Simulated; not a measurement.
`OB(F)F` + `C[SeH]` → `C[Se]B(F)F` + H₂O at 700 K and 1 bar (ligand exchange at a B–O bond).

Isolated molecules relaxed with PBE0-D4/def2-TZVP; ΔE leaves out vibrations. CBS: MP2 limit from def2 TZ/QZ plus the TZ coupled-cluster correction, frozen cores. This one scheme is used for every species. For Se outer-core shells are correlated without core-valence functions, which leaves a few kJ/mol of doubt a bond. Scalar relativity is left out up to krypton. One conformer a species, not always the lowest.

| species | CCSD(T)/CBS energy (Eh) | H − E (kJ/mol) | S (J/(mol·K)) |
| --- | --- | --- | --- |
| `OB(F)F` | -300.33752 | 106.9 | 333.0 |
| `C[SeH]` | -2441.15625 | 157.6 | 325.3 |
| `C[Se]B(F)F` | -2665.08866 | 190.7 | 440.9 |
| H₂O | -76.37941 | 80.5 | 218.4 |

H − E and S are ideal-gas, rigid-rotor, harmonic terms from PBE0-D4/def2-TZVP, for one conformer and one mirror image of each species. 1 Eh = 2625.50 kJ/mol, R = 8.31446 J/(mol·K).

Task: By hand: ΔE, ΔH, ΔS and ΔG.

Result: ΔE = (-2665.08866) + (-76.37941) − (-300.33752) − (-2441.15625) = 0.02570 Eh = 67.5 kJ/mol. Δ(H − E) = 190.7 + 80.5 − 106.9 − 157.6 = 6.7, so ΔH = 74.2 kJ/mol. ΔS = 440.9 + 218.4 − 333.0 − 325.3 = 1.0 J/(mol·K). ΔG = 74.2 − 700 × (1.0)/1000 = 73.5 kJ/mol.

Task: By hand: the equilibrium constant, and the temperature at which ΔG would vanish if ΔH and ΔS stayed fixed.

Result: log₁₀ K = −ΔG/(RT ln 10) = -5.5. ΔG = 0 at ΔH/ΔS = 74200 K, far beyond where these terms or the molecules hold.

The number of gas molecules stays the same, so ΔS is small and ΔH decides. A doubt of 5 kJ/mol in ΔE shifts log₁₀ K by 0.4 here. Other conformers and mirror images would add mixing entropy, several J/(mol·K) or more a flexible species. These are equilibria of isolated gas molecules and say nothing of rates. Largest T1 diagnostic: 0.012 (customary marks: 0.02 for closed shells, 0.045 for open ones).

Wall-clock times of runs on species here (3 to 8 atoms): PBE0-D4/def2-TZVP relaxation (4 runs), 0.8 to 24 s each; PBE0-D4/def2-TZVP vibrational analysis (4 runs), 0.8 s to 1.8 min each. They ran on 2 to 4 threads of Arm Neoverse V1 or Intel Xeon Platinum 8259CL (where recorded). Some hosts were shared, and the program was a development build.
